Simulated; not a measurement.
Results of a calculation; reference values are marked as such.
Dispersion coefficients C6 (hartree bohr^6) between ground-configuration atoms and ions, from the Casimir-Polder integral (3/pi) of alpha_A(iw) alpha_B(iw). Level of theory: scalar-relativistic Kohn-Sham, LB94 model potential, spin-unpolarised, spherical densities, finite nucleus; Fermi nuclear charge, rms radius of each element as measured or else 0.836 A^(1/3) + 0.57 fm (a radial shooting solver on a logarithmic mesh with Libxc functionals). Response by self-consistent Sternheimer equations with the Hartree and adiabatic LDA kernel, the relativistic mass of each level held fixed and spin-orbit coupling left out. For heavy and open-shell atoms this level of theory can miss by tens of per cent.

| C6 | Kr2+ | Fr+ | Th+ | Ar | P2+ | Cl+ | Sm | Pa+ |
|---|---|---|---|---|---|---|---|---|
| Kr2+ | 35.95 |  |  |  |  |  |  |  |
| Fr+ | 85.07 | 203.5 |  |  |  |  |  |  |
| Th+ | 164.9 | 410.8 | 982.7 |  |  |  |  |  |
| Ar | 48.70 | 116.7 | 236.3 | 67.03 |  |  |  |  |
| P2+ | 32.35 | 78.56 | 166.8 | 45.20 | 31.00 |  |  |  |
| Cl+ | 38.62 | 92.38 | 185.9 | 53.08 | 35.73 | 42.04 |  |  |
| Sm | 197.8 | 504.0 | 1335 | 290.0 | 209.7 | 227.1 | 1937 |  |
| Pa+ | 157.0 | 391.3 | 940.6 | 224.9 | 158.9 | 176.9 | 1283 | 900.7 |

Static polarisabilities (bohr^3): Kr2+ ([Ar] 3d10 4s2 4p4) 7.327, Fr+ ([Rn]) 19.90, Th+ ([Rn] 6d1 7s2) 72.78, Ar ([Ar]) 11.45, P2+ ([Ne] 3s2 3p1) 8.824, Cl+ ([Ne] 3s2 3p4) 8.845, Sm ([Xe] 4f6 6s2) 135.3, Pa+ ([Rn] 5f2 7s2) 71.23. The combination rule 2 Ca Cb / ((alpha_b/alpha_a) Ca + (alpha_a/alpha_b) Cb) gives 940.6 for Th+-Pa+, against 940.6 from the integral.

Cost: 8 timed runs behind this took 0.28 to 4.1 s of wall time each (median 0.98 s), on one thread (processor not recorded).
